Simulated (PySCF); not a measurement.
Intended: C$_{4}$H$_{5}$Si, doublet, at a GFN2-xTB geometry, PySCF with PBE0/3-21G.

Here is a job for PySCF.
```python
from pyscf import gto, scf, dft

mol = gto.Mole()
mol.atom = '''
    C    -0.600193   -1.322098   -0.011208
    C     0.735005   -1.082781   -0.212957
    Si    0.982198    0.729843   -0.101947
    C    -0.795756    1.037638    0.219262
    C    -1.423499   -0.181649    0.221257
    H    -1.026101   -2.313995   -0.023668
    H     1.445961   -1.869098   -0.397045
    H     2.140308    1.590402   -0.222153
    H    -1.320173    1.962567    0.383989
    H    -2.484115   -0.294345    0.388010
'''
mol.basis = '3-21g'
mol.charge = 0
mol.spin = 1
mol.verbose = 4
mol.build()

mf = dft.UKS(mol)
mf.xc_code = 'pbe0'
mf.kernel()
```

What the program printed (banner, timings and long lists left out):

```
PySCF version 2.14.0

[INPUT] verbose = 4
[INPUT] num. atoms = 10
[INPUT] num. electrons = 43
[INPUT] charge = 0
[INPUT] spin (= nelec alpha-beta = 2S) = 1
[INPUT] symmetry False subgroup None
[INPUT] Mole.unit = angstrom
[INPUT] Symbol           X                Y                Z      unit          X                Y                Z       unit  Magmom
[INPUT]  1 C     -0.600193000000  -1.322098000000  -0.011208000000 AA   -1.134200391881  -2.498403129835  -0.021180050404 Bohr   0.0
[INPUT]  2 C      0.735005000000  -1.082781000000  -0.212957000000 AA    1.388958150186  -2.046159542883  -0.402430406309 Bohr   0.0
[INPUT]  3 Si     0.982198000000   0.729843000000  -0.101947000000 AA    1.856085220096   1.379203383931  -0.192651909221 Bohr   0.0
[INPUT]  4 C     -0.795756000000   1.037638000000   0.219262000000 AA   -1.503760901979   1.960851636441   0.414345129524 Bohr   0.0
[INPUT]  5 C     -1.423499000000  -0.181649000000   0.221257000000 AA   -2.690023248592  -0.343266860801   0.418115133143 Bohr   0.0
[INPUT]  6 H     -1.026101000000  -2.313995000000  -0.023668000000 AA   -1.939049866142  -4.372816803613  -0.044726037916 Bohr   0.0
[INPUT]  7 H      1.445961000000  -1.869098000000  -0.397045000000 AA    2.732470276802  -3.532083319972  -0.750306309128 Bohr   0.0
[INPUT]  8 H      2.140308000000   1.590402000000  -0.222153000000 AA    4.044595942216   3.005424207961  -0.419808327751 Bohr   0.0
[INPUT]  9 H     -1.320173000000   1.962567000000   0.383989000000 AA   -2.494765407045   3.708714131109   0.725634044846 Bohr   0.0
[INPUT] 10 H     -2.484115000000  -0.294345000000   0.388010000000 AA   -4.694297011924  -0.556231436135   0.733232633592 Bohr   0.0

nuclear repulsion = 193.133265739676
number of shells = 37
number of NR pGTOs = 102
number of NR cGTOs = 59
basis = 3-21g
ecp = {}

******** <class 'pyscf.dft.uks.UKS'> ********
method = UKS
initial guess = minao
damping factor = 0
level_shift factor = 0
DIIS = <class 'pyscf.scf.diis.CDIIS'>
diis_start_cycle = 1
diis_space = 8
diis_damp = 0
SCF conv_tol = 1e-09
SCF conv_tol_grad = None
SCF max_cycles = 50
direct_scf = True
direct_scf_tol = 1e-13
number electrons alpha = 22  beta = 21
XC library pyscf.dft.libxc version 7.1.2
    S. Lehtola, C. Steigemann, M. J. T. Oliveira, and M. A. L. Marques,  SoftwareX 7, 1–5 (2018)
XC functionals = LDA,VWN
    P. A. M. Dirac,  Math. Proc. Cambridge Philos. Soc. 26, 376 (1930)
    F. Bloch,  Z. Phys. 57, 545 (1929)
    S. H. Vosko, L. Wilk, and M. Nusair,  Can. J. Phys. 58, 1200 (1980)
radial grids:
    Treutler-Ahlrichs [JCP 102, 346 (1995); DOI:10.1063/1.469408] (M4) radial grids

becke partition: Becke, JCP 88, 2547 (1988); DOI:10.1063/1.454033
pruning grids: <function nwchem_prune>
grids dens level: 3
symmetrized grids: False
atomic radii adjust function: <function treutler_atomic_radii_adjust>
small_rho_cutoff = 0
<class 'pyscf.dft.uks.UKS'> does not have attributes  xc_code
Set gradient conv threshold to 3.16228e-05
tot grids = 124696
init E= -440.129497205602

cycle= 1 E= -439.760607401241  delta_E= 0.369  |g|= 0.401  |ddm|= 2.38
cycle= 2 E= -439.255379654625  delta_E= 0.505  |g|= 0.874  |ddm|= 1.79
cycle= 3 E= -439.856646090721  delta_E= -0.601  |g|= 0.0901  |ddm|= 1.48
cycle= 4 E= -439.864453377634  delta_E= -0.00781  |g|= 0.0311  |ddm|= 0.211
cycle= 5 E= -439.86509688553  delta_E= -0.000644  |g|= 0.0168  |ddm|= 0.0686
cycle= 6 E= -439.865219796421  delta_E= -0.000123  |g|= 0.00931  |ddm|= 0.0276
cycle= 7 E= -439.86527652419  delta_E= -5.67e-05  |g|= 0.00138  |ddm|= 0.0139
cycle= 8 E= -439.865278624828  delta_E= -2.1e-06  |g|= 0.00044  |ddm|= 0.00375
cycle= 9 E= -439.865278805683  delta_E= -1.81e-07  |g|= 7.23e-05  |ddm|= 0.000951
cycle= 10 E= -439.865278810441  delta_E= -4.76e-09  |g|= 3.72e-05  |ddm|= 0.000164
cycle= 11 E= -439.865278809945  delta_E= 4.96e-10  |g|= 4.82e-05  |ddm|= 9.73e-05
cycle= 12 E= -439.865278811381  delta_E= -1.44e-09  |g|= 2.42e-06  |ddm|= 5.84e-05
cycle= 13 E= -439.865278811388  delta_E= -6.82e-12  |g|= 1.93e-06  |ddm|= 6.7e-06
Extra cycle  E= -439.865278811379  delta_E= 8.19e-12  |g|= 3.7e-06  |ddm|= 7.02e-06
converged SCF energy = -439.865278811379  <S^2> = 0.75231976  2S+1 = 2.0023184
```

What went wrong, and how is it mended?

The functional was set on a name that is no attribute, so the default LDA ran. The run ends without an error, but with the wrong result: -439.86528 Eh against -442.14462 Eh for the correct input (2.28 Eh). Signs: functional in use LDA,VWN in place of pbe0; <S^2> 0.75 in place of 0.76. Mend: mf.xc.
```diff
 mf = dft.UKS(mol)
-mf.xc_code = 'pbe0'
+mf.xc = 'pbe0'
 mf.kernel()
```
